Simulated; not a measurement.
Input (SVWN5/def2-TZVP):

Input:
```yaml
crystal:
  periodic: [false, false, false]
  atoms:
    - {symbol: Tm, position_ang: [0.00000000, 0.00000000, 0.00000000]}
basis:
  gaussian:
    orbitals: def2-TZVP
hamiltonian:
  xc: {name: SVWN5}
total_charge: 1
magnetization: {spin_polarized: true, initial_magnetization: 2}
scf: {lower_state_search: full}
```

Output:

```
Functional definition: SVWN5
integrals: 0.03 GiB planned
721 factors; their error is unknown
mean field: 0.33 GiB planned
mean field evaluation 1: about -29467.1231 eV, gradient 2.6e2 eV
mean field evaluation 2: about -26925.5000 eV, gradient 1.1e3 eV
mean field evaluation 4: about -29469.7916 eV, gradient 1.8e2 eV
mean field evaluation 8: about -29523.2513 eV, gradient 1.6e1 eV
mean field evaluation 16: about -29467.1231 eV, gradient 2.6e2 eV
mean field evaluation 32: about -29520.9556 eV, gradient 2.0e-2 eV
mean field evaluation 64: about -29518.3497 eV, gradient 4.5e0 eV
mean field evaluation 96: about -29523.6292 eV, gradient 7.5e0 eV
mean field evaluation 128: about -29523.9520 eV, gradient 9.6e-2 eV
mean field evaluation 160: about -29523.9379 eV, gradient 1.2e0 eV
mean field evaluation 192: about -29497.3450 eV, gradient 2.7e1 eV
mean field evaluation 224: about -29523.7296 eV, gradient 9.5e-2 eV
mean field evaluation 256: about -29523.4839 eV, gradient 1.2e1 eV
mean field -29523.95225389 eV, -1084.9852332769 hartree, gradient 4.1e-5 eV, S^2 2.000221; 14 other end points of the search recorded, 0 dependent functions left out
reference -29523.95226975 eV, -1084.9852338596 hartree; 21, 19 occupied and 75, 77 virtual orbitals, 721 factors
Total energy: -29523.95226975 eV, -1084.9852338596 hartree
```
